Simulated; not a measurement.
## Molecular dynamics of BFH₆O₃Si

Input:

```yaml
crystal:
  periodic: [false, false, false]
  atoms:
    - { symbol: B, position_ang: [1.1217, 0.0144, -0.3108] }
    - { symbol: F, position_ang: [0.8892, 1.372, -1.2841] }
    - { symbol: O, position_ang: [2.1139, 0.2318, 0.5639] }
    - { symbol: O, position_ang: [0.9868, -1.0916, -1.0573] }
    - { symbol: H, position_ang: [-0.1349, 1.3125, -0.6556] }
    - { symbol: O, position_ang: [-0.4401, 0.5199, 0.2918] }
    - { symbol: Si, position_ang: [-1.8186, -0.2984, 0.5536] }
    - { symbol: H, position_ang: [2.1076, 1.0608, 1.0385] }
    - { symbol: H, position_ang: [1.7499, -1.6666, -1.069] }
    - { symbol: H, position_ang: [-2.7091, 0.7624, 1.0278] }
    - { symbol: H, position_ang: [-1.5419, -1.304, 1.575] }
    - { symbol: H, position_ang: [-2.3246, -0.9131, -0.6737] }
magnetization:
  spin_polarized: true
basis:
  gaussian: { orbitals: "6-31G" }
hamiltonian:
  xc: revpbe
  dispersion: d4
md:
  timestep: 0.5
  n_steps: 150
  ensemble: nve
  temperature: 300.0
  initial_velocities: maxwell_boltzmann
  seed: 69090
```

Command:

```bash
$ dft run input.yaml --threads 2 --pin off --max-ram 3072MiB --backend cpu --events-out ev --progress --plain --runs-dir out
```

It starts from a rough guess of a transition structure, not a stationary point.

Output, in part (step lines, the closing report, with atoms numbered from 0):

```
md step     0: t =     0.00 fs  T =   300.0 K  F+E_penalty+E_count = -17504.50276433 eV  E_kin = 0.387780 eV  conserved = -17504.11498433 eV  (27 SCF iters)
[... lines left out ...]
Total energy: -17505.00342688 eV, -643.2970106205 hartree
Atom 0 at     1.430731     0.201052    -0.646896 Å, force    -1.007671    -0.246303     0.207897 eV/Å
Atom 1 at     1.508859     1.244632    -1.568118 Å, force    -0.346690    -0.326044    -0.313422 eV/Å
Atom 2 at     2.248196     0.309027     0.455673 Å, force     0.183774    -0.533803     0.700702 eV/Å
Atom 3 at     0.548676    -0.872740    -0.870353 Å, force     0.927954     1.897817    -1.626236 eV/Å
Atom 4 at    -1.027793     1.373665     1.480326 Å, force    -0.274878     1.156145     1.651183 eV/Å
Atom 5 at    -0.787127     0.915904     0.680866 Å, force    -1.114171    -2.542281    -1.328702 eV/Å
Atom 6 at    -1.926390    -0.624871     0.535556 Å, force     1.170159     0.796289     1.035221 eV/Å
Atom 7 at     2.652494     1.180394     0.645045 Å, force     0.071297    -0.016415    -0.192558 eV/Å
Atom 8 at     0.436818    -1.661211    -0.359068 Å, force     0.428621    -1.056803     1.120813 eV/Å
Atom 9 at    -3.336077    -0.382571     1.294342 Å, force     1.083287    -0.154639    -0.467020 eV/Å
Atom 10 at    -1.169337    -1.976810     1.146129 Å, force    -0.778290     1.201737    -0.417039 eV/Å
Atom 11 at    -2.068656    -0.771281    -0.928315 Å, force    -0.343391    -0.175699    -0.370840 eV/Å
Dipole moment:    -0.240731    -0.122158     0.613856 e Å
```

The steps, from the saved trajectory:

| time (fs) | T (K) | potential energy less start (eV) | conserved less start (meV/atom) |
| --- | --- | --- | --- |
| 0.0 | 300 | 0.000 | 0.00 |
| 2.5 | 219 | 0.105 | 0.06 |
| 5.0 | 456 | -0.203 | -0.07 |
| 7.5 | 625 | -0.421 | -0.08 |
| 10.0 | 727 | -0.553 | -0.07 |
| 12.5 | 719 | -0.543 | -0.10 |
| 15.0 | 586 | -0.369 | 0.00 |
| 17.5 | 584 | -0.370 | -0.19 |
| 20.0 | 619 | -0.413 | -0.05 |
| 22.5 | 710 | -0.531 | -0.09 |
| 25.0 | 647 | -0.448 | 0.05 |
| 27.5 | 831 | -0.689 | -0.25 |
| 30.0 | 930 | -0.816 | -0.18 |
| 32.5 | 918 | -0.798 | 0.01 |
| 35.0 | 998 | -0.903 | -0.04 |
| 37.5 | 1085 | -1.017 | -0.20 |
| 40.0 | 981 | -0.884 | -0.29 |
| 42.5 | 758 | -0.590 | 0.11 |
| 45.0 | 907 | -0.786 | -0.15 |
| 47.5 | 862 | -0.726 | 0.09 |
| 50.0 | 929 | -0.815 | -0.19 |
| 52.5 | 939 | -0.826 | -0.02 |
| 55.0 | 1042 | -0.963 | -0.30 |
| 57.5 | 777 | -0.615 | 0.17 |
| 60.0 | 790 | -0.634 | -0.08 |
| 62.5 | 745 | -0.575 | 0.00 |
| 65.0 | 768 | -0.608 | -0.25 |
| 67.5 | 721 | -0.545 | -0.10 |
| 70.0 | 757 | -0.592 | -0.08 |
| 72.5 | 651 | -0.454 | 0.03 |
| 75.0 | 686 | -0.501 | -0.16 |

All steps were run. The conserved energy stayed within 0.38 meV per atom of its start (net change -0.16 meV per atom), so the integration is sound. The system heated up, since it started high on the potential surface and ran downhill. A run of 0.075 ps of so small a system gives no equilibrium averages. The orbitals stay closed-shell, which can raise the energy where a bond breaks towards radicals; this wasn't checked here. Limits of this set-up: no polarisation functions.

The step under study would form B1–O6, F2–H5 and break B1–F2, H5–O6. These pairs go: B1–O6 1.75 → 2.68 Å, F2–H5 1.20 → 3.97 Å, B1–F2 1.69 → 1.39 Å, H5–O6 1.27 → 0.95 Å. In the last frame they stand as before the step (other bonds may differ from the relaxed reactants and products). It ends as BFH2O2 + H4OSi. Pairs count as bonded within 1.25 times the sum of covalent radii (0.12 Å more for H–H).

Last frame:

```xyz
12
Properties=species:S:1:pos:R:3
B 1.431 0.201 -0.647
F 1.509 1.245 -1.568
O 2.248 0.309 0.456
O 0.549 -0.873 -0.870
H -1.028 1.374 1.480
O -0.787 0.916 0.681
Si -1.926 -0.625 0.536
H 2.652 1.180 0.645
H 0.437 -1.661 -0.359
H -3.336 -0.383 1.294
H -1.169 -1.977 1.146
H -2.069 -0.771 -0.928
```

The run took 12 min on 2 threads of Arm Neoverse N1, with other jobs on the host, peak memory 0.15 GiB.
